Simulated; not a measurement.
Results of a calculation; reference values are marked as such.
Species: Po I. Configuration: [Hg] 6p(up 2.75, down 1.25) (fractional occupations, a model configuration).

Level of theory: scalar-relativistic Kohn-Sham, r2SCAN, spin-polarised, spherical densities, finite nucleus; meta-GGA in the generalised Kohn-Sham scheme; Fermi nuclear charge, rms radius 5.5628 fm (a radial shooting solver on a logarithmic mesh with Libxc functionals).

Energy parts (Ry):
part                        energy
total                  -44376.1707
kinetic                 50479.0415
electron-nucleus      -111026.4134
Hartree                 16977.9462
exchange-correlation     -806.7451

Orbitals (lengths in bohr, moments of r in powers of bohr; <r^-3> diverges for s and p1/2):
\begin{tabular}{lrrrrrr}
orbital & occ. & eigenvalue (Ry) & <r^4> & <r^-3> & <r^2> & <1/r> \\ \hline
1s up & 1 & -6859.128 & 3.139e-07 & - & 0.0003357 & 105.2 \\
1s down & 1 & -6859.125 & 3.139e-07 & - & 0.0003357 & 105.2 \\
2s up & 1 & -1240.304 & 0.00004481 & - & 0.005074 & 24.75 \\
2s down & 1 & -1240.304 & 0.00004481 & - & 0.005074 & 24.75 \\
2p up & 3 & -1058.097 & 0.00003782 & 32580 & 0.004360 & 21.54 \\
2p down & 3 & -1058.096 & 0.00003782 & 32580 & 0.004360 & 21.54 \\
3s up & 1 & -301.9443 & 0.001596 & - & 0.03253 & 9.177 \\
3s down & 1 & -301.9435 & 0.001596 & - & 0.03253 & 9.177 \\
3p up & 3 & -249.8554 & 0.001804 & 7648 & 0.03392 & 8.250 \\
3p down & 3 & -249.8542 & 0.001804 & 7647 & 0.03392 & 8.249 \\
3d up & 5 & -198.1597 & 0.001389 & 910.7 & 0.02816 & 7.716 \\
3d down & 5 & -198.1586 & 0.001389 & 910.7 & 0.02816 & 7.716 \\
4s up & 1 & -70.77034 & 0.03424 & - & 0.1544 & 3.956 \\
4s down & 1 & -70.76809 & 0.03424 & - & 0.1544 & 3.956 \\
4p up & 3 & -53.63651 & 0.04615 & 1903 & 0.1772 & 3.548 \\
4p down & 3 & -53.63424 & 0.04614 & 1903 & 0.1772 & 3.548 \\
4d up & 5 & -34.18101 & 0.06122 & 202.2 & 0.1977 & 3.193 \\
4d down & 5 & -34.17838 & 0.06120 & 202.2 & 0.1977 & 3.193 \\
4f up & 7 & -12.86435 & 0.09175 & 42.04 & 0.2192 & 2.813 \\
4f down & 7 & -12.86130 & 0.09172 & 42.04 & 0.2191 & 2.813 \\
5s up & 1 & -12.86446 & 0.7780 & - & 0.7377 & 1.684 \\
5s down & 1 & -12.85742 & 0.7788 & - & 0.7382 & 1.684 \\
5p up & 3 & -7.99346 & 1.351 & 371.1 & 0.9574 & 1.450 \\
5p down & 3 & -7.98930 & 1.348 & 370.7 & 0.9572 & 1.449 \\
5d up & 5 & -2.50909 & 4.287 & 27.42 & 1.600 & 1.117 \\
5d down & 5 & -2.49887 & 4.142 & 27.59 & 1.581 & 1.121 \\
6s up & 1 & -1.31624 & 37.06 & - & 4.900 & 0.6192 \\
6s down & 1 & -1.23323 & 35.97 & - & 4.816 & 0.6274 \\
6p up & 2.75 & -0.46594 & 129.5 & 33.12 & 8.860 & 0.4560 \\
6p down & 1.25 & -0.37548 & 148.7 & 32.63 & 9.296 & 0.4507 \\
\end{tabular}

The highest occupied level is 6p down at -5.109 eV. The density falls to 0.001 e/bohr^3 at r = 4.71 bohr.

The run behind this needed 0.36 s on one thread (processor not recorded).
